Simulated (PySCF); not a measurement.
Constitutional and geometric isomers with formula CH8N2Si. All species are isolated molecules in the gas phase. One relaxed conformer stands for each flexible species; it need not be the lowest. Strings in code marks are SMILES.

Method: PBE-D3(BJ)/def2-TZVP // B3LYP-D3(BJ)/def2-TZVP in PySCF. Excitations are Tamm–Dancoff values on a coarser integration grid. The basis has no diffuse functions, so Rydberg states are missing or too high.

| species | HOMO (eV) | S1 oscillator strength | S1–T1 gap (TDA) (eV) |
|---|---|---|---|
| `CN[SiH2]N` | -5.25 | 0.035 | 0.27 |
| `NC(N)[SiH3]` | -5.42 | 0.020 | 0.22 |
| `N[SiH2]CN` | -4.97 | 0.006 | 0.15 |
| `NCN[SiH3]` | -5.37 | 0.056 | 0.27 |
